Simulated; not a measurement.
Species: Sg0.5+. Configuration: [Rn] 5f14 6d4 7s(up 1, down 0.5) (fractional occupations, a model configuration).

Method: scalar-relativistic Kohn-Sham, PBE, spin-polarised, spherical densities, finite nucleus; open shells are filled with parallel spins first (spin-orbit coupling, left out, can overturn this in heavy ions); Fermi nuclear charge, rms radius 5.97 fm (estimated from 0.836 A^(1/3) + 0.57 fm); computed with a radial shooting solver on a logarithmic mesh with Libxc functionals.

Energy parts (eV):
part                       energy
total                 -1100818.70
kinetic                1394559.91
electron-nucleus      -2877636.59
Hartree                 398970.89
exchange-correlation    -16712.90

Orbitals (lengths in bohr, moments of r in powers of bohr; <r^-3> diverges for s and p1/2; r(max) is where P^2 peaks):
orbital  occ.  eigenvalue (eV)  <r^-3>    r(max)
1s up       1        -165703.9       -  0.006076
1s down     1        -165703.9       -  0.006076
2s up       1        -32848.01       -   0.03813
2s down     1        -32847.93       -   0.03813
2p up       3        -25605.68   89220   0.03432
2p down     3        -25605.60   89220   0.03432
3s up       1        -8661.530       -    0.1094
3s down     1        -8661.508       -    0.1094
3p up       3        -6711.273   22920    0.1161
3p down     3        -6711.251   22920    0.1161
3d up       5        -5383.091    2179   0.09577
3d down     5        -5383.041    2179   0.09577
4s up       1        -2391.605       -    0.2424
4s down     1        -2391.543       -    0.2424
4p up       3        -1758.771    6482    0.2667
4p down     3        -1758.715    6482    0.2667
4d up       5        -1252.591   576.2    0.2692
4d down     5        -1252.523   576.2    0.2692
4f up       7        -761.1351   134.5    0.2283
4f down     7        -761.0722   134.5    0.2283
5s up       1        -582.1376       -    0.4875
5s down     1        -581.9878       -    0.4875
5p up       3        -375.3995    1761    0.5516
5p down     3        -375.2745    1760    0.5517
5d up       5        -196.6309   134.5    0.6103
5d down     5        -196.5088   134.5    0.6104
6s up       1         -94.2160       -    0.9989
6s down     1         -93.4172       -    0.9966
6p up       3         -44.4287   287.5     1.222
6p down     3         -42.7677   297.3     1.214
5f up       7         -33.2142   19.64    0.7034
5f down     7         -32.8065   19.85    0.7029
7s up       1         -10.8775       -     2.483
7s down   0.5          -8.6121       -     2.526
6d up       4          -7.9931   9.241     1.743
6d down     0          -5.5545   9.162     1.720

The highest occupied level is 6d up at -7.993 eV. Summed over all electrons, <r^2> = 76.87 bohr^2, which gives a Langevin (diamagnetic) susceptibility term of -60.9 x 10^-6 cm^3/mol. The electron density at the nucleus is 2.341e+07 e/bohr^3 (large components only).

Timing: the run behind this took 0.67 s (wall time) on one thread (processor not recorded).
